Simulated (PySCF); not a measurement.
rubidium atom (Rb), doublet (core potentials on Rb).

Input for PySCF:
```python
from pyscf import gto, scf, dft

mol = gto.Mole()
mol.atom = '''
    Rb    0.00000000    0.00000000    0.00000000
'''
mol.basis = 'def2-svp'
mol.ecp = {'Rb': 'def2-svp'}
mol.spin = 1
mol.verbose = 4
mol.build()

mf = dft.UKS(mol)
mf.xc = 'o3lyp'
mf.kernel()
```

Q: What does this run give for the total energy, number of basis functions, <S^2>?

A: 
The total energy is -24.1143 Eh, the number of basis functions comes out as 24 and the <S^2> is 0.750.

These values belong to the state on which the SCF converged, which isn't shown to be the lowest.
